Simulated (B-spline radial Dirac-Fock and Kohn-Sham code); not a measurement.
# Binding energies of Po⁺

System: polonium as Po⁺ in the configuration 1s2 2s2 2p6 3s2 3p6 3d10 4s2 4p6 4d10 4f14 5s2 5p6 5d10 6s1 6p4 (an excited configuration); nuclear rms radius 5.5628 fm (A = 209).

Method: Dirac-Fock (average of configuration) total-energy differences with a finite nucleus, the Breit interaction including its frequency dependence, and self-energy and vacuum-polarisation corrections. Computed with a B-spline atomic structure program. The model has no electron correlation. Energies are counted from the vacuum level. Subshells whose hole state is unreliable or did not converge are left out.

All terms are in eV, carry their sign (relaxation lowers the binding energy) and add up to the binding energy; ⟨r⟩ is the mean radius of the orbital in the initial state.

| subshell | −ε (Koopmans) | relaxation | Breit | QED | binding energy | ⟨r⟩ (bohr) |
| --- | --- | --- | --- | --- | --- | --- |
| K | 93747.5 | -97.54 | -350.60 | -185.84 | 93113.5 | 0.016 |
| L1 | 17082.2 | -58.66 | -41.43 | -29.05 | 16953.0 | 0.065 |
| L2 | 16390.4 | -63.84 | -68.58 | -1.13 | 16256.9 | 0.053 |
| L3 | 13930.4 | -59.29 | -39.00 | -3.39 | 13828.8 | 0.062 |
| M1 | 4227.9 | -33.10 | -7.79 | -6.81 | 4180.2 | 0.168 |
| M2 | 3916.7 | -34.42 | -13.33 | -0.45 | 3868.5 | 0.159 |
| M3 | 3357.2 | -31.92 | -6.99 | -0.88 | 3317.5 | 0.175 |
| M4 | 2854.7 | -35.25 | -5.80 | 0.50 | 2814.1 | 0.152 |
| M5 | 2737.6 | -34.39 | -3.73 | 0.20 | 2699.7 | 0.157 |
| N1 | 1031.9 | -14.70 | -1.62 | -1.73 | 1013.9 | 0.370 |
| N2 | 895.1 | -14.65 | -2.88 | -0.08 | 877.5 | 0.371 |
| N3 | 754.5 | -13.27 | -1.26 | -0.18 | 739.8 | 0.404 |
| N4 | 532.2 | -13.28 | -0.80 | 0.14 | 518.2 | 0.407 |
| N5 | 505.6 | -12.84 | -0.34 | 0.07 | 492.5 | 0.418 |
| N6 | 214.8 | -13.04 | 0.17 | 0.11 | 202.1 | 0.425 |
| N7 | 208.7 | -12.81 | 0.36 | 0.09 | 196.3 | 0.431 |
| O2 | 157.3 | -4.54 | -0.46 | 0.00 | 152.3 | 0.868 |
| O4 | 55.22 | -3.17 | -0.02 | 0.03 | 52.07 | 1.140 |
| O5 | 51.50 | -2.99 | 0.05 | 0.02 | 48.58 | 1.178 |
| P1 | 32.09 | -0.71 | -0.02 | -0.05 | 31.29 | 2.046 |
| P2,3 | 16.99 | -0.44 | -0.02 | 0.00 | 16.53 | 2.712 |

For the deepest level, K (1s), the Breit terms make up -0.377 % of the binding energy, QED -0.200 % and orbital relaxation -0.105 %.

Spin-orbit splittings: 2p 2428.1 eV, 3p 551.0 eV, 3d 114.5 eV, 4p 137.7 eV, 4d 25.68 eV, 4f 5.76 eV, 5d 3.49 eV.
